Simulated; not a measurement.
Ts, configuration [Rn] 5f14 6d10 7s2 7p5 (a chosen configuration; the ground configuration is not known).

Calculated with a radial shooting solver on a logarithmic mesh with Libxc functionals: Dirac Kohn-Sham, LDA (Slater exchange, Perdew-Zunger correlation), spin-unpolarised, spherical densities, finite nucleus; open shells fill j = l - 1/2 first; Fermi nuclear charge, rms radius 6.13 fm (estimated from 0.836 A^(1/3) + 0.57 fm).

Energy parts (hartree):
total: -53500.5024
kinetic: 80707.2193
electron-nucleus: -152181.2050
Hartree: 18718.1217
exchange-correlation: -744.6385

Orbitals (lengths in bohr, moments of r in powers of bohr; r(90%) holds 90 % of the orbital's charge):
| orbital | occ. | eigenvalue (hartree) | <r^2> | r(90%) | small-component weight |
|---|---|---|---|---|---|
| 1s1/2 | 2 | -7939.501 | 0.0001199 | 0.0173 | 2.31e-01 |
| 2s1/2 | 2 | -1650.352 | 0.001685 | 0.0600 | 5.77e-02 |
| 2p1/2 | 2 | -1617.420 | 0.001051 | 0.0499 | 5.89e-02 |
| 2p3/2 | 4 | -1102.560 | 0.002198 | 0.0692 | 4.26e-02 |
| 3s1/2 | 2 | -447.1716 | 0.01129 | 0.147 | 2.03e-02 |
| 3p1/2 | 2 | -429.1676 | 0.009714 | 0.139 | 2.06e-02 |
| 3p3/2 | 4 | -303.7003 | 0.01570 | 0.174 | 1.57e-02 |
| 3d3/2 | 4 | -273.5581 | 0.01142 | 0.154 | 1.56e-02 |
| 3d5/2 | 6 | -253.4332 | 0.01291 | 0.162 | 1.47e-02 |
| 4s1/2 | 2 | -130.9119 | 0.05075 | 0.304 | 8.02e-03 |
| 4p1/2 | 2 | -121.6594 | 0.04868 | 0.300 | 8.00e-03 |
| 4p3/2 | 4 | -85.36546 | 0.07244 | 0.364 | 6.12e-03 |
| 4d3/2 | 4 | -70.55507 | 0.06815 | 0.359 | 5.89e-03 |
| 4d5/2 | 6 | -65.00776 | 0.07471 | 0.375 | 5.53e-03 |
| 4f5/2 | 6 | -45.63086 | 0.06292 | 0.355 | 5.17e-03 |
| 4f7/2 | 8 | -43.97436 | 0.06576 | 0.362 | 5.02e-03 |
| 5s1/2 | 2 | -35.79526 | 0.1929 | 0.584 | 3.14e-03 |
| 5p1/2 | 2 | -31.48633 | 0.1975 | 0.594 | 3.04e-03 |
| 5p3/2 | 4 | -20.70411 | 0.2889 | 0.717 | 2.27e-03 |
| 5d3/2 | 4 | -14.32613 | 0.3191 | 0.763 | 2.02e-03 |
| 5d5/2 | 6 | -12.85531 | 0.3495 | 0.798 | 1.87e-03 |
| 5f5/2 | 6 | -5.21601 | 0.4439 | 0.924 | 1.45e-03 |
| 5f7/2 | 8 | -4.87920 | 0.4648 | 0.946 | 1.39e-03 |
| 6s1/2 | 2 | -7.45230 | 0.7572 | 1.15 | 1.01e-03 |
| 6p1/2 | 2 | -5.77774 | 0.8390 | 1.22 | 9.15e-04 |
| 6p3/2 | 4 | -3.25505 | 1.305 | 1.53 | 6.09e-04 |
| 6d3/2 | 4 | -1.23878 | 1.945 | 1.91 | 4.13e-04 |
| 6d5/2 | 6 | -1.00805 | 2.222 | 2.05 | 3.63e-04 |
| 7s1/2 | 2 | -0.87099 | 4.005 | 2.71 | 2.02e-04 |
| 7p1/2 | 2 | -0.45452 | 5.576 | 3.25 | 1.44e-04 |
| 7p3/2 | 3 | -0.17546 | 11.56 | 4.76 | 6.52e-05 |

The highest occupied level is 7p3/2 at -4.775 eV. Summed over all electrons, <r^2> = 97.42 bohr^2, which gives a Langevin (diamagnetic) susceptibility term of -77.2 x 10^-6 cm^3/mol. The density falls to 0.001 e/bohr^3 at r = 4.88 bohr. The electron density at the nucleus is 5.524e+07 e/bohr^3.

Run time: the run behind this took 0.26 s (wall time) on one thread (processor not recorded).
